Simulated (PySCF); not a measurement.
The numbers are results of B3LYP-D3(BJ)/def2-TZVP // PBE0-D4/def2-TZVP (PySCF), not measurements. All species are isolated molecules in the gas phase. One relaxed conformer stands for a flexible species; it need not be the lowest. B3LYP has the VWN-RPA correlation part, as in Gaussian. Excitations are Tamm–Dancoff values on a coarser integration grid. The basis has no diffuse functions, so Rydberg states are missing or too high.

Reference species (SMILES): `C=C(C(=C)N)B` (neutral, multiplicity 1).

* **HOMO–LUMO gap**: 3.78 eV
* **S1 excitation (TDA)**: 3.24 eV
* **S1–T1 gap (TDA)**: 0.80 eV

Changed species: `B/C=C/C=C\N`.

What does the change do to the HOMO–LUMO gap, S1 excitation (TDA) and S1–T1 gap (TDA)?

the HOMO–LUMO gap rises by 0.17 eV, to 3.95 eV; the S1 excitation (TDA) increases by 1.13 eV, to 4.37 eV; the S1–T1 gap (TDA) goes up by 1.25 eV, to 2.05 eV.
